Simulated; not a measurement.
Results of a calculation; reference values are marked as such.
Orbital eigenvalues (eV) of the uranium ion U+, [Rn] 5f3 7s2, of relativity; Dirac values are averaged over j with weights 2j + 1. Spin-unpolarised spherical Kohn-Sham, BLYP, point nucleus unless stated (finite: rms radius 5.8571 fm), a radial shooting solver on a logarithmic mesh with Libxc functionals. A level marked "c x" has the speed of light scaled by that factor and shares open shells by 2j + 1; other Dirac levels either fill j = l - 1/2 first or share by 2j + 1.

| shell | non-rel. |
|---|---|
| 3d | -3599.4 |
| 4s | -1111.6 |
| 4p | -983.91 |
| 4d | -745.84 |
| 4f | -416.23 |
| 5s | -247.95 |
| 5p | -198.69 |
| 5d | -112.81 |
| 6s | -43.457 |
| 6p | -29.632 |
| 5f | -17.409 |
| 7s | -8.6725 |

Give the values at the level "Dirac, c x 5".

Answer. 
shell  Dirac, c x 5  change of magnitude (%)
3d          -3598.7                    -0.02
4s          -1120.1                    +0.77
4p          -987.19                    +0.33
4d          -745.45                    -0.05
4f          -414.82                    -0.34
5s          -249.95                    +0.80
5p          -199.30                    +0.30
5d          -112.55                    -0.22
6s          -43.767                    +0.71
6p          -29.662                    +0.10
5f          -17.123                    -1.64
7s          -8.7035                    +0.36

Run times: of two timed runs behind this, the shorter needed 0.29 s of wall time and the longer 0.34 s, on one thread (processor not recorded).
